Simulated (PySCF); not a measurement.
A GIAO shielding run with PySCF 2.14 (density fitting, non-relativistic, gas phase) on Ga(NCMe)H3 ([H][Ga]([H])([H])<-[N]#CC, C$_{2}$H$_{6}$GaN):

```
$ OMP_NUM_THREADS=1 python probes_run.py task.json out

{"job": {"kind": "nmr", "xc": "PBE0", "basis": {"default": "pcSseg-1", "Ga": "pcSseg-2"}}, "charge": 0, "multiplicity": 1}
Ga     0.011522    -0.008614    -2.486459
N      0.025845    -0.001727    -0.346578
C      0.019083    -0.004673     0.804994
C      0.011472    -0.007561     2.252127
H     -1.023627    -0.062356     2.618946
H      0.479445     0.912639     2.629604
H      0.573187    -0.875068     2.626696
H      1.575005    -0.004860    -2.709452
H     -0.778107     1.342607    -2.699880
H     -0.769165    -1.367136    -2.685590
```

Hardware: 1 thread of an Intel Xeon, shared host. The job also computes population analyses, field gradients.

Problem. How large is the calculation?

Solution. 56 electrons, 144 basis functions and 714 auxiliary functions.

Problem. How long does it take, and how much memory does it need?

Solution. 57 s of wall time, with 12 SCF cycles and 4 response iterations; peak memory 0.79 GiB. Times on a shared host scatter by some tens of per cent.

Problem. And these other runs on the same molecule and hardware: GIAO shielding at B3LYP/pcSseg-1 (pcSseg-2 on Ga); GIAO shielding at PBE/pcSseg-1 (pcSseg-2 on Ga); spin–spin coupling at PBE/pcJ-1 (pcSseg-1 on Ga)?

Solution. B3LYP/pcSseg-1 (pcSseg-2 on Ga): 144 functions, 26 s; PBE/pcSseg-1 (pcSseg-2 on Ga): 144 functions, 44 s; PBE/pcJ-1 (pcSseg-1 on Ga): 182 functions, 50 s.
